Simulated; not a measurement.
Reactions of CH4BFSe (`CB(F)[SeH]`).

Gas-phase electronic energies from the program, PBE0-D4/def2-TZVP geometries. CCSD(T)/CBS adds triple-zeta CCSD(T) − MP2 to the extrapolated MP2 energy (def2 sets, frozen cores). This one scheme is used for every species. DFT in def2-TZVPP. def2 core potentials past Kr. For Br, Sb, Se, Sn outer-core shells are correlated without core-valence functions, which leaves a few kJ/mol of doubt a bond. Scalar relativity is left out up to krypton. One conformer a species, not always the lowest.

```
                                                                     reaction  PBE-D4 (kJ/mol)
                                      `CB(F)[SeH]` + H₂O → `CB(O)[SeH]` + H–F               12
                                                     `CB(F)[SeH]` → `B[Se]CF`              263
                    `CB(F)[SeH]` + `NC1C[SiH2]1` → `CNC1C[SiH2]1` + `FB[SeH]`               79
                                      `CB(F)[SeH]` + H–F → `FB(F)[SeH]` + CH₄             -131
                                       `CB(F)[SeH]` + `BC` → `CBB(C)F` + H₂Se               90
                    `CB(F)[SeH]` + `C[SiH](N)O` → `C[SiH](N)[SeH]` + `CB(O)F`              -43
               `CB(F)[SeH]` + `C[O][SnH2][OH]` → `C[O][SnH2][SeH]` + `CB(O)F`             -140
                        `CB(F)[SeH]` + `N=C[SiH3]` → `N=C[SiH2][SeH]` + `CBF`                6
`CB(F)[SeH]` + `[OH][SnH]([Cl])[Br]` → `FB(Cl)[SeH]` + `[CH3][SnH]([OH])[Br]`               24
        `CB(F)[SeH]` + `[SiH3][SbH][Cl]` → `C[B](F)[SbH][Cl]` + `[SiH3][SeH]`               44
```

Problem. Give the CCSD(T)/CBS values in the same order. (Estimate.)

Solution. The program gave: 10, 272, 78, -130, 96, -39, -142, 3, 24, 38 kJ/mol.

Largest T1 diagnostic: 0.014, for `C[O][SnH2][OH]`.

Wall-clock times of runs on species here (2 to 14 atoms): PBE-D4/def2-TZVPP single point (27 runs), 0.2 to 5.5 s each; PBE0-D4/def2-TZVP vibrational analysis (23 runs), 0.8 s to 7.6 min each. They ran on 2 to 4 threads of various AMD EPYC, Arm Neoverse and Intel Xeon processors (where recorded). Some hosts were shared, and the program was a development build.
